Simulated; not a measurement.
Polarisability of the berkelium ion Bk+, [Rn] 5f9 7s1, at imaginary frequency. Method: non-relativistic Kohn-Sham, PBE, spin-polarised, spherical densities, point nucleus; open shells are filled with parallel spins first (spin-orbit coupling, left out, can overturn this in heavy ions); relativity is left out, which matters for an element this heavy; computed with a radial shooting solver on a logarithmic mesh with Libxc functionals. Response by self-consistent Sternheimer equations with the Hartree and adiabatic LDA kernel.

w (hartree),alpha1(iw) (bohr^3)
0.00266,115.6
0.0143,113.5
0.0360,102.9
0.0697,79.65
0.118,52.48
0.186,32.38
0.280,20.61
0.413,13.99
0.605,9.887
0.892,6.905
1.35,4.517
2.12,2.656
3.59,1.335
6.94,0.5094
17.5,0.1151

Static values: alpha1 = 115.7 bohr^3 (17.15 angstrom^3; uncoupled 158.3). C6 = 1177, triple-dipole C9 = 93250 atomic units. One-pole (London) frequency 4 C6 / (3 alpha1^2) = 0.117 hartree, against 0.296 for minus the highest occupied eigenvalue.

The calculation behind this took 4.7 s on one thread (processor not recorded).
